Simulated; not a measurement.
C3+, 3 electrons, occupied as [He] 3s1 (not the ground configuration). Calculated with a radial shooting solver on a logarithmic mesh with Libxc functionals: Dirac Kohn-Sham, PBE, spin-unpolarised, spherical densities, finite nucleus; Fermi nuclear charge, rms radius 2.4702 fm.

Normalised radial functions P(r) = r R(r) (large component), r in bohr:

```
   r/bohr * 1s1/2, o 3s1/2 (the largest magnitude, 1.74, reaches the edge; | marks zero, & curves that meet)
  0.02869                             | o       *
  0.03209                             | o        *
   0.0359                             | o          *
  0.04015                             | o           *
  0.04491                             | o            *
  0.04983                             | o             *
  0.05574                             |  o             *
  0.06234                             |  o               *
  0.06973                             |  o                *
  0.07799                             |  o                 *
  0.08724                             |  o                  *
  0.09758                             |  o                    *
   0.1091                             |  o                     *
   0.1221                             |   o                     *
   0.1365                             |   o                     *
   0.1527                             |  o                       *
   0.1708                             |  o                       *
   0.1911                             |  o                       *
   0.2137                             |  o                      *
    0.239                             | o                       *
   0.2674                             | o                     *
   0.2991                             |o                     *
   0.3345                             o                    *
   0.3741                             o                  *
   0.4185                            o|               *
   0.4681                           o |             *
   0.5236                         o   |           *
   0.5856                         o   |        *
    0.655                        o    |      *
   0.7326                       o     |    *
   0.8195                       o     |   *
   0.9166                       o     | *
    1.025                        o    | *
    1.147                         o   |*
    1.283                          o  *
    1.435                            o*
    1.605                             * o
     1.78                             *   o
    1.991                             *     o
    2.228                             *       o
    2.491                             *         o
    2.787                             *          o
    3.117                             *         o
    3.486                             *        o
      3.9                             *       o
    4.362                             *     o
    4.879                             *   o
    5.457                             *  o
    6.104                             *o
    6.827                             *o
    7.636                             &
    8.541                             &
    9.553                             &
```

1s1/2: eigenvalue -345.87 eV, 0 radial nodes, <r> = 0.268 bohr, 90 % of the charge inside 0.481 bohr. 3s1/2: eigenvalue -24.320 eV, 2 radial nodes at r = 0.353, 1.49 bohr, <r> = 2.99 bohr, 90 % of the charge inside 4.31 bohr.

The run behind this took 0.05 s of wall time on one thread of Arm Neoverse N1. The host was shared with other jobs, which can slow a run.
